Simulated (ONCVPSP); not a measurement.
**Plane-wave convergence, ONCV potential for barium (Ba)**

- Element: barium
- Generator: ONCVPSP 4.0.1
- Type: optimised norm-conserving Vanderbilt (ONCV)
- Functional: PBEsol
- Relativity: fully relativistic
- Frozen core: [Xe]
- Valence charge: 2
- Reference configuration: 6s1 (charge +1)
- Partial waves: 6s: rc 3.10 bohr, ncon 3, nbas 7, qcut 1.8 1/bohr, local; p scattering state at 0.02 Ha: rc 3.55 bohr, ncon 4, nbas 8, qcut 2 1/bohr, 2 projectors, debl 2 Ha; d scattering state at 0.1 Ha: rc 3.10 bohr, ncon 3, nbas 7, qcut 3.6 1/bohr, 2 projectors, debl 2.2 Ha
- Local potential: the s channel
- Core correction: none

Open shells are filled in proportion to 2j + 1.

In the p channel the program set the typed energies aside and used 0.050, 2.050 Ha (j = l + 1/2; the other j can differ). In the d channel the program set the typed energies aside and used 0.050, 2.250 Ha (j = l + 1/2; the other j can differ).

**Question.** For each optimised wave give the share of its norm inside rc, the residual kinetic energy above qcut (Ha) and the cutoffs (Ha) for errors of 10, 1, 0.1 and 0.01 mHa per electron.

**Answer.**

```tsv
wave	norm inside rc	residual KE	10 mHa	1 mHa	0.1 mHa	0.01 mHa
6s	0.175	1.2e-03	0.7	2.9	15.5	20.0
p projector 1 j=3/2	0.123	1.2e-03	0.5	2.6	15.0	17.9
p projector 2 j=3/2	0.161	1.3e-01	7.3	19.9	24.2	35.3
p projector 1 j=1/2	0.167	2.3e-03	0.4	6.5	15.7	20.5
p projector 2 j=1/2	0.168	1.1e-01	9.0	20.5	25.2	39.0
d projector 1 j=5/2	0.185	1.3e-05	3.3	4.6	5.6	7.5
d projector 2 j=5/2	0.203	8.7e-04	5.3	6.6	16.9	27.1
d projector 1 j=3/2	0.617	1.9e-05	3.5	4.8	5.7	8.3
d projector 2 j=3/2	0.204	1.1e-03	5.4	6.9	21.2	31.0
```

The occupied waves need 2.9 Ha and 15 Ha for 1 and 0.1 mHa. The cutoffs count occupied waves only; projector 2 of the p channel, the hardest unoccupied one, needs 20 Ha at the loose tolerance.

Time and hardware: the ONCVPSP run behind this took 7.3 s of wall time on one thread (processor not recorded).
